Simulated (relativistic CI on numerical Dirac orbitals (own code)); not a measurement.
Calculated levels, Mt LXXXV

Method of calculation: Dirac-Coulomb-Breit CI, orbitals from a KLI potential per configuration, model QED, unscaled Slater integrals (own radial code, finite nucleus).

Configuration list (outside the closed core [Ne]): 3s2 3p6 3d7, 3s2 3p5 3d8, 3s2 3p4 3d9, 3s 3p6 3d8, 3p6 3d9, 3s 3p5 3d9, 3s2 3p6 3d6 4s, 3s2 3p6 3d6 4p, 3s2 3p4 3d8 4s, 3s2 3p6 3d6 4d, 3s2 3p5 3d7 4s, 3s2 3p6 3d6 4f, 3s2 3p4 3d8 4p, 3s2 3p6 3d5 4s2, 3s2 3p5 3d7 4p, 3s2 3p4 3d8 4d, 3s2 3p6 3d5 4s 4p, 3s 3p5 3d8 4s, 3s2 3p5 3d7 4d, 3s2 3p6 3d5 4s 4d, 3s2 3p6 3d6 5s, 3s2 3p6 3d5 4p2, 3s2 3p5 3d6 4s2, 3s2 3p5 3d7 4f, 3s2 3p6 3d6 5p, 3s 3p6 3d7 4s, 3s2 3p6 3d6 5d, 3s 3p5 3d8 4d, 3s2 3p6 3d6 5f, 3s 3p6 3d7 4p, 3p6 3d8 4s, 3s2 3p5 3d7 5s, 3p6 3d8 4p, 3p6 3d7 4s2. Levels of other configurations are missing.

The lowest level is 3s2 3p6 3d7 4F_9/2, with 51 % of that term; Hund's rules for 3s2 3p6 3d7 give 4F with J = 9/2, in agreement.

```
No.  Configuration  Term     J  E (10³ cm⁻¹)    %  Next component (%)           jj configuration (%)
  1    3s2 3p6 3d7    4F   9/2           0.0   51               41 2G                  3d5/2^3 (100)
  2    3s2 3p6 3d7    2P   3/2         190.4   49               30 2D                  3d5/2^3 (100)
  3    3s2 3p6 3d7    2D   5/2         304.2   54               20 4P                  3d5/2^3 (100)
  4    3s2 3p6 3d7    4F   7/2        3429.3   79               19 2G          3d3/2^3 3d5/2^4 (100)
  5    3s2 3p6 3d7    4F   9/2        3492.6   42               38 2H          3d3/2^3 3d5/2^4 (100)
  6    3s2 3p6 3d7    4P   3/2        3576.2   38               33 2D          3d3/2^3 3d5/2^4 (100)
  7    3s2 3p6 3d7    2H  11/2        3591.8  100                              3d3/2^3 3d5/2^4 (100)
  8    3s2 3p6 3d7    4P   5/2        3607.6   51               28 2D          3d3/2^3 3d5/2^4 (100)
  9    3s2 3p6 3d7    2P   1/2        3613.3   52               48 4P          3d3/2^3 3d5/2^4 (100)
 10    3s2 3p6 3d7    2F   7/2        3721.7   65               32 2G          3d3/2^3 3d5/2^4 (100)
 11    3s2 3p6 3d7    2F   5/2        3770.6   56               32 2D          3d3/2^3 3d5/2^4 (100)
 12    3s2 3p6 3d7    2D   3/2        4041.1   89                8 2P          3d3/2^3 3d5/2^4 (100)
 13    3s2 3p6 3d7    4F   5/2        6942.6   71               25 2D          3d3/2^2 3d5/2^5 (100)
 14    3s2 3p6 3d7    4P   3/2        7011.6   37               36 4F          3d3/2^2 3d5/2^5 (100)
 15    3s2 3p6 3d7    2H   9/2        7034.6   54               38 2G          3d3/2^2 3d5/2^5 (100)
 16    3s2 3p6 3d7    2G   7/2        7070.8   49               34 2F          3d3/2^2 3d5/2^5 (100)
 17    3s2 3p6 3d7    4P   1/2        7081.4   52               48 2P          3d3/2^2 3d5/2^5 (100)
 18    3s2 3p6 3d7    2D   5/2        7433.7   62               24 2F          3d3/2^2 3d5/2^5 (100)
 19    3p5 3d8(3F)   4G°  11/2        8123.4   84              16 2H°          3p3/2^3 3d5/2^4 (100)
 20    3p5 3d8(1D)   2D°   5/2        8288.5   55              18 4P°          3p3/2^3 3d5/2^4 (100)
 21    3p5 3d8(1D)   2F°   7/2        8307.4   52              40 4D°          3p3/2^3 3d5/2^4 (100)
 22    3p5 3d8(3F)   4F°   9/2        8368.5   56              38 2G°          3p3/2^3 3d5/2^4 (100)
 23    3p5 3d8(1D)   2P°   1/2        8550.1   57              27 2S°          3p3/2^3 3d5/2^4 (100)
 24    3p5 3d8(3F)   2F°   7/2        8729.9   45              39 4D°          3p3/2^3 3d5/2^4 (100)
 25    3p5 3d8(1S)   2P°   3/2        8759.9   61              13 4D°          3p3/2^3 3d5/2^4 (100)
 26    3p5 3d8(3F)   2D°   5/2        8770.2   58              17 2F°          3p3/2^3 3d5/2^4 (100)
 27    3p5 3d8(1S)   2P°   3/2        8900.8   46              28 2D°           3p3/2^3 3d5/2^4 (99)
 28    3s2 3p6 3d7    2D   3/2       10548.0   48               31 4F            3d3/2 3d5/2^6 (100)
 29    3p5 3d8(3F)   4G°   9/2       11644.3   63              22 2G°  3p3/2^3 3d3/2^3 3d5/2^5 (100)
 30    3p5 3d8(3F)   4F°   7/2       11720.3   33              29 4D°  3p3/2^3 3d3/2^3 3d5/2^5 (100)
```

Energies count from the lowest computed level; ° marks odd parity. Percentages are summed over parent terms; the parents shown are those of the largest component, closed shells are left out there. Filled j subshells are mostly left out of the jj labels.

The mean weight of the leading LS term, summed over parents, in these 30 levels is 57 %, and that of the leading jj configuration (from the same eigenvectors) 100 %, so jj coupling describes them better and the LS labels are nominal.

At this charge energies of transitions that change n are usually good to better than 1 %, and those within a shell (Δn = 0) to a few per cent.

LS names give the leading component of a level, which can be under half, so a name can repeat, a term be missing and a line seem to break the LS rules.

Timing: the calculation behind this took 19 s of wall time on one thread (processor not recorded).
